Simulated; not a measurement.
The same ligand exchange along the group B, Al, Ga.

Isolated molecules relaxed with PBE0-D4/def2-TZVP; ΔE leaves out vibrations. CBS: MP2 limit from def2 TZ/QZ plus the TZ coupled-cluster correction, frozen cores. This one scheme is used for every species. Functionals use def2-TZVPP. For Ga outer-core shells are correlated without core-valence functions, which leaves a few kJ/mol of doubt a bond. Scalar relativity is left out up to krypton. One conformer a species, not always the lowest.

| reaction | CCSD(T)/CBS(def2) (kJ/mol) |
| --- | --- |
| `CSBCl` + HCl → `ClBCl` + CH₃SH | ? |
| `C[S][AlH][Cl]` + HCl → `[Cl][AlH][Cl]` + CH₃SH | -52 |
| `C[S][GaH][Cl]` + HCl → `[Cl][GaH][Cl]` + CH₃SH | -21 |

**Question.** Fill in the missing values. (Best estimate.)

**Answer.** The calculation gave: `CSBCl` + HCl → `ClBCl` + CH₃SH: +2.3 kJ/mol.

Largest T1 diagnostic: 0.013, for `CSBCl`.

Wall-clock times of runs on species here: PBE0-D4/def2-TZVP vibrational analysis (8 runs), 1.5 s to 2.1 min each. They ran on 2 to 4 threads of various AMD EPYC, Arm Neoverse and Intel Xeon processors (where recorded). Some shared hosts; development build.
